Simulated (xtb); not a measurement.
lutetium atom (Lu), doublet (GFN-xTB shapes and energies of metal compounds can be far from the true ones).

Input for xtb:
```
$ xtb mol.xyz --gfn 2 --uhf 1 --gbsa methanol --json

# file mol.xyz
1

Lu     0.00000000     0.00000000     0.00000000
```

Question: What does this run give for the total energy?

Answer: 
```json
{
  "total_energy": "-0.8163 Eh"
}
```
